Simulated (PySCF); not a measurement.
These 2 structures share the formula C2H9BSi. Theory: PBE0-D3(BJ)/def2-SVP geometry optimisation, gas phase in PySCF. Energies are electronic, without zero-point or thermal terms, for one conformer each. No frequencies were run at this level. Point groups hold within 0.08 Å.

**Question.** Order them by energy at this level, lowest first, and give relative energies in kJ/mol.
A. `B(C)(C)[SiH3]` (BMe2(SiH3))
B. `[CH3:1][BH:2][CH2:3][SiH3:4]` with C1–B2–C3–Si4 -91°

**Answer.** B (0.0), A (22.6).

```
     SMILES      E (Eh)  E rel (kJ/mol)  dipole (D)  point group      A, B, C (MHz)
  CBC[SiH3]  -395.54352             0.0        0.71           C1  11944, 2752, 2528
CB(C)[SiH3]  -395.53493            22.6        1.53      near Cs   7036, 3541, 2495
```

**Question.** How do the relative energies change in single points at PBE0/pcSseg-1 (no added dispersion term) on the same geometries?

**Answer.** 
| SMILES | PBE0-D3(BJ)/def2-SVP (kJ/mol) | PBE0/pcSseg-1 (kJ/mol) | shift |
| --- | --- | --- | --- |
| CBC[SiH3] | 0.0 | 0.0 | 0.0 |
| CB(C)[SiH3] | 22.6 | 22.4 | -0.2 |

Each column counts from its own lowest isomer. The order is unchanged; the largest shift is 0.2 kJ/mol.

**Question.** As an exercise, what shares would exp(−E/RT) give at 2000 K from these electronic energies alone (no entropy, no degeneracies)?

**Answer.** RT = 16.629 kJ/mol: CBC[SiH3] 79.5 %, CB(C)[SiH3] 20.5 %.

Wall-clock times with 13 atoms in the input: PBE0/pcSseg-1 NMR shielding (2 runs), 20 to 33 s each; PBE0-D3(BJ)/def2-SVP geometry optimisation (2 runs), 34 to 59 s each. They ran on one thread of Arm Neoverse N1 or Intel Xeon at 2.5 GHz. This isn't a like-for-like benchmark. The hosts were shared with other jobs.
